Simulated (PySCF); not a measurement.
At⁺: excitation energy

At⁺ [Xe] 4f14 5d10 6s2 6p4 (3P) → At⁺ [Xe] 4f14 5d10 6s1 6p5 (3P), as a difference of total energies. Computed with PySCF 2.14 in x2c-TZVPPall with one added diffuse shell each of s, p, d, f type (12s8p7d4f, 99 functions), with scalar relativity by spin-free X2C-1e. The calculations carry no spin-orbit coupling.

```tsv
method	excitation energy (eV)
UHF	14.246
TPSSh	13.409
wB97M-V	13.615
LC-wPBE	13.896
```

Spin-orbit coupling is strong in these open shells (close to jj coupling). The scalar numbers leave it out and a first-order estimate fails, so it can dominate the gap to the real levels.
